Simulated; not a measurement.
A set of 12 reactions (redistribution), with CCSD(T)/CBS values in kJ/mol:

```json
{"reaction": "`[OH][Zr]([F])([F])[F]` + `CC[SiH2]Br` → `[F][Zr]([F])([F])[Br]` + `CC[SiH2]O`", "ΔE": "-13.5"}
{"reaction": "`[CH3][In]([NH2])[O][SiH3]` + `FC(F)[SiH3]` → `[CH3][In]([F])[O][SiH3]` + `NC(F)[SiH3]`", "ΔE": "-78.1"}
{"reaction": "`N[Si](N)(Cl)Cl` + `N#[C][Al]([Cl])[Cl]` → `N#C[Si](N)(N)Cl` + `[Cl][Al]([Cl])[Cl]`", "ΔE": "-35.6"}
{"reaction": "`N#C[Si](F)(F)F` + `N#[C][SnH2][F]` → `N#C[Si](F)(F)C#N` + `[F][SnH2][F]`", "ΔE": "91.9"}
{"reaction": "`[BH2][GeH2][CH3]` + `[AlH2][O]P` → `[BH2][GeH2][PH2]` + `C[O][AlH2]`", "ΔE": "50.4"}
{"reaction": "`N[SiH2][O][GeH3]` + `CC#C[SiH3]` → `CC#[C][GeH3]` + `N[SiH2]O[SiH3]`", "ΔE": "-49.8"}
{"reaction": "`[OH][Zr]([F])([F])[F]` + `N[SiH](O)Br` → `[OH][Zr]([F])([F])[Br]` + `N[SiH](O)F`", "ΔE": "-43.0"}
{"reaction": "`CO[Si](C)(O)Cl` + `N[Si](N)(N)F` → `CO[Si](C)(N)O` + `N[Si](N)(F)Cl`", "ΔE": "4.5"}
{"reaction": "`CO[Si](C)(O)Cl` + `C[O][SnH]([SH])[Cl]` → `CO[Si](O)(Cl)Cl` + `C[O][SnH]([CH3])[SH]`", "ΔE": "15.1"}
{"reaction": "`OC[SiH2][SiH3]` + `BC(F)Cl` → `BC([SiH3])Cl` + `OC[SiH2]F`", "ΔE": "-219.9"}
{"reaction": "`C=C=C([SiH3])BF` + `N[SiH]([SiH3])[SiH3]` → `N[SiH]([SiH3])BF` + `C=C=C([SiH3])[SiH3]`", "ΔE": "53.6"}
{"reaction": "`[F][Ge][N]([SiH3])[SiH3]` + `C[O][GeH3]` → `C[O][Ge][F]` + `[SiH3][N]([SiH3])[GeH3]`", "ΔE": "-8.8"}
```

Program: an electronic-structure code. Geometries: PBE0-D4/def2-TZVP. ΔE: electronic, gas phase. CBS: MP2 limit from def2 TZ/QZ plus the TZ coupled-cluster correction, frozen cores. This one scheme is used for every species. DFT in def2-TZVPP. Elements past krypton have def2 core potentials. For Br, Ge, In, Sn, Zr outer-core shells are correlated without core-valence functions, which leaves a few kJ/mol of doubt a bond. Scalar relativity is left out up to krypton. Each species was taken in one conformer, which may not be the lowest. Close contacts that the SMILES don't draw, and that count in the energies: Cl···B 2.15 Å in `BC(F)Cl`.

Q: Give the mean, mean absolute and largest difference (level minus CCSD(T)/CBS, kJ/mol) for: PBE-D4, ωB97M-V, B2PLYP, PBE, r2SCAN, HF/def2-TZVPP, MP2/def2-TZVPP, SCS-MP2/def2-TZVPP, CCSD/def2-TZVPP, CCSD(T)/def2-TZVPP, SCS-MP2/def2-QZVPP, HF/CBS(def2), MP2/CBS(def2), CCSD/CBS(def2). (An estimate is asked.)

A: the program gave:
```tsv
level	mean	mean absolute	largest
PBE-D4	4.0	10.4	47.4
ωB97M-V	1.5	2.0	6.7
B2PLYP	0.0	2.1	5.6
PBE	4.0	10.3	48.9
r2SCAN	1.6	6.0	24.5
HF/def2-TZVPP	-1.7	7.6	-21.5
MP2/def2-TZVPP	-1.0	2.6	-8.5
SCS-MP2/def2-TZVPP	-1.0	2.7	-9.0
CCSD/def2-TZVPP	0.1	2.5	9.4
CCSD(T)/def2-TZVPP	0.5	3.1	7.5
SCS-MP2/def2-QZVPP	-1.4	2.5	-14.5
HF/CBS(def2)	-2.3	8.5	-25.2
MP2/CBS(def2)	-1.5	2.9	-16.0
CCSD/CBS(def2)	-0.4	1.6	-7.3
```

The largest T1 diagnostic in the set is 0.017, for `[OH][Zr]([F])([F])[F]` (customary mark 0.02).

CCSD(T)/CBS is a level of theory with its own doubt, and the functionals carry their triple-zeta basis error, so these figures describe this set and don't rank the functionals.

Wall times of runs on species here (4 to 15 atoms): PBE-D4/def2-TZVPP single point (46 runs), 0.5 to 16 s each on 2 to 8 threads, plus one NVIDIA H100 GPU for 5 of the runs; B97M-V/def2-TZVPP single point (37 runs), 1.2 to 21 s each on 2 to 8 threads, plus one NVIDIA H100 GPU for one of the runs; wB97M-V/def2-TZVPP single point (46 runs), 1.8 to 29 s each on 2 to 8 threads, plus one NVIDIA H100 GPU for 5 of the runs; MP2/def2-QZVPP single point (43 runs), 2.8 to 61 s each on 2 to 8 threads, plus one NVIDIA H100 GPU for 6 of the runs; PBE0-D4/def2-TZVP relaxation (46 runs), 2.1 s to 2.6 min each on 2 to 8 threads, plus one NVIDIA H100 GPU for 6 of the runs; PBE0-D4/def2-TZVP vibrational analysis (37 runs), 9.5 s to 4.5 min each on 2 to 8 threads, plus one NVIDIA H100 GPU for 2 of the runs. They ran on various AMD EPYC, Arm Neoverse and Intel Xeon processors (where recorded). Some hosts and some GPUs were shared, and the program was a development build.
